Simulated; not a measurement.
Reactions of `OB(Br)Br`.

Program: an electronic-structure code. Geometries: PBE0-D4/def2-TZVP. ΔE: electronic, gas phase. CCSD(T)/CBS is the MP2 limit (def2-TZVPP, def2-QZVPP) plus CCSD(T) − MP2 in def2-TZVPP, frozen cores. This one scheme is used for every species, atoms too. Double bonds are as drawn, so ΔE can hold a change between cis and trans. DFT in def2-TZVPP. No spin–orbit coupling; open shells (•) take unrestricted orbitals. Spin–orbit coupling would lower the free atoms: clearly for Br. Bonds to Br, Ga are less sure, by a few kJ/mol each and by 10 to 20 or more in all where they break to atoms, as the def2 sets lack core-valence functions. Scalar relativity is left out up to krypton. One conformer a species, not always the lowest.

```csv
reaction,B2PLYP (kJ/mol),MP2/CBS(def2) (kJ/mol),CCSD/CBS(def2) (kJ/mol)
`OB(Br)Br` + HCl → `ClB(Br)Br` + H₂O,59,46,55
`OB(Br)Br` → `O[B]Br`• + Br•,427,474,440
`OB(Br)Br` + HBr → `BrB(Br)Br` + H₂O,70,50,63
`OB(Br)Br` + `CNC` → `CN(C)B(O)Br` + HBr,-53,-53,-55
`OB(Br)Br` + H₂O → `OB(O)Br` + HBr,-63,-45,-56
`OB(Br)Br` + `O[SiH](O)/C=C\[SiH2]Cl` → `ClB(Br)Br` + `O[SiH2]/C=C\[SiH](O)O`,62,60,65
`OB(Br)Br` + `[OH][Ga]([OH])[F]` → `OB(F)Br` + `[OH][Ga]([OH])[Br]`,-116,-108,-117
`OB(Br)Br` + CH₃OH → `COB(Br)Br` + H₂O,-6,-14,-10
`OB(Br)Br` + `O[SiH2][SiH3]` → `OB(O)Br` + `[SiH3][SiH2]Br`,-72,-70,-75
`OB(Br)Br` + `F[SiH2]C[SiH3]` → `BrBBr` + `O[SiH](F)C[SiH3]`,14,11,10
```

(1) Give the CCSD(T)/CBS values in the same order. (Estimate.)

Largest T1 diagnostic: 0.014, for `[OH][Ga]([OH])[F]`.

Answers

(1) The program gave: 52, 452, 59, -56, -53, 62, -114, -11, -72, 11 kJ/mol.

Wall-clock times of runs on species here (2 to 15 atoms): PBE0-D4/def2-TZVPP single point (22 runs), 0.2 to 5.5 s each on 2 to 4 threads, plus one NVIDIA H100 GPU for 3 of the runs; PBE0-D4/def2-TZVP vibrational analysis (17 runs), 0.8 s to 2.9 min each on 2 to 4 threads. They ran on various AMD EPYC and Arm Neoverse processors (where recorded). Some hosts and some GPUs were shared with other jobs. The program was a development build.
